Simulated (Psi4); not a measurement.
Input for Psi4:
```
memory 2 GB

molecule mol {
0 1
  C     1.520616    0.691102   -0.005370
  C     0.011604    0.831165    0.003177
  S    -0.761806   -0.837889    0.000775
  H    -2.020391   -0.404145    0.009138
  H    -0.330410    1.349655    0.898847
  H    -0.339868    1.356605   -0.884748
  H     1.984528    1.675249   -0.003995
  H     1.855539    0.144186    0.873179
  H     1.846181    0.151063   -0.891656
}

set basis sto-3g
set reference rks

energy('bhhlyp')
print_variables()
```

Q: Estimate the number of basis functions that Psi4 with BHHLYP/STO-3G returns for this input.

A: 25

Q: What nuclear repulsion energy does BHHLYP/STO-3G give?

A: 107.4567 Eh

Q: What dipole moment does BHHLYP/STO-3G give?

A: 1.02 D

Q: Estimate the total energy that BHHLYP/STO-3G returns for this input.

A: -472.6122 Eh
